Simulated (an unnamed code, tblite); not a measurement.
Oligo(furan), silylethynyl ends: gap (eV) at several levels, gas phase, relaxed structures; the unnamed code, xTB through tblite. The structures are stationary points that may keep the symmetry of their start.

```json
{"species": "C[Si](C)(C)C#Cc1ccc(-c2ccc(-c3ccc(C#C[Si](C)(C)C)o3)o2)o1", "state": "singlet", "geometry": "PBE-D4/def2-SVP", "GFN1-xTB": "2.06", "GFN2-xTB": "2.13", "PBE-D4/def2-SVP": "2.08", "PBE-D4/def2-TZVP": "2.02", "PBE0-D4/def2-SVP": "3.46"}
{"species": "C[Si](C)(C)C#Cc1ccc(-c2ccc(-c3ccc(-c4ccc(C#C[Si](C)(C)C)o4)o3)o2)o1", "state": "singlet", "geometry": "PBE-D4/def2-SVP", "GFN1-xTB": "1.91", "GFN2-xTB": "1.97", "PBE-D4/def2-SVP": "1.90", "PBE-D4/def2-TZVP": "1.84", "PBE0-D4/def2-SVP": "3.23"}
{"species": "C[Si](C)(C)C#Cc1ccc(-c2ccc(-c3ccc(-c4ccc(-c5ccc(-c6ccc(C#C[Si](C)(C)C)o6)o5)o4)o3)o2)o1", "state": "singlet", "geometry": "PBE-D4/def2-SVP", "GFN1-xTB": "1.75", "GFN2-xTB": "1.80", "PBE-D4/def2-SVP": "1.67", "PBE-D4/def2-TZVP": "1.61", "PBE0-D4/def2-SVP": "2.95"}
```

**Question.** Estimate the column for PBE0-D4/def2-TZVP.

**Answer.** C[Si](C)(C)C#Cc1ccc(-c2ccc(-c3ccc(C#C[Si](C)(C)C)o3)o2)o1 3.39; C[Si](C)(C)C#Cc1ccc(-c2ccc(-c3ccc(-c4ccc(C#C[Si](C)(C)C)o4)o3)o2)o1 3.16; C[Si](C)(C)C#Cc1ccc(-c2ccc(-c3ccc(-c4ccc(-c5ccc(-c6ccc(C#C[Si](C)(C)C)o6)o5)o4)o3)o2)o1 2.86.

Over the 3 species that have every level, the mean is 1.91 at GFN1-xTB, 1.97 at GFN2-xTB, 1.88 at PBE-D4/def2-SVP, 1.83 at PBE-D4/def2-TZVP, 3.21 at PBE0-D4/def2-SVP, 3.14 at PBE0-D4/def2-TZVP. Orbital gaps grow with the share of exact exchange and aren't one observable across functionals.

Time and hardware: on AMD EPYC 7R13, PBE-D4/def2-SVP relaxation in the unnamed code (3 runs), 17 to 52 s each on one NVIDIA H100 GPU, with 2 to 4 threads. The times give a sense of scale. The hosts and some GPUs were shared, and the unnamed code was a development build.
